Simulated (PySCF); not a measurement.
Ionisation energy of Hs⁹⁸⁺ by level of theory

Hs⁹⁸⁺ [Ne] (1S) → Hs⁹⁹⁺ [He] 2s2 2p5 (2P), as a difference of total energies. Calculation: PySCF 2.14, in an even-tempered Gaussian basis (17 s from 99 bohr⁻², ratio 2.2; 14 p from 130 bohr⁻², ratio 2.2; 5 d from 490 bohr⁻², ratio 2.4; 5 f from 730 bohr⁻², ratio 2.4; 4 g from 1100 bohr⁻², ratio 2.4); scalar relativity by spin-free X2C-1e. Correlated levels: nothing frozen; virtual orbitals above 40 to 60 times the deepest correlated orbital energy dropped. The calculations carry no spin-orbit coupling.

| method | ionisation energy (eV) |
| --- | --- |
| UHF | 38322.1 |
| LDA | 38310.0 |
| PBE | 38314.6 |
| PBE0 | 38316.9 |
| r2SCAN | 38324.8 |
| M06 | 38326.8 |
| M06-L | 38323.8 |
| MP2 (all electrons) | 38324.5 |
| SCS-MP2 (all electrons) | 38324.2 |

Task: How much does correlation contribute at MP2 (all electrons)?

Result: 38324.5 − (38322.1) = 2.4 eV, measured against UHF.

A first-order spin-orbit estimate (lowest level to lowest level, LS coupling) adds -2447.7 eV.

For this ion Breit and QED terms and the two-electron picture change, all absent here, outweigh the differences among the correlated methods.

For comparison: 35900 ± 500 eV (theoretical estimate listed by NIST; NIST Atomic Spectra Database, ionization energies).
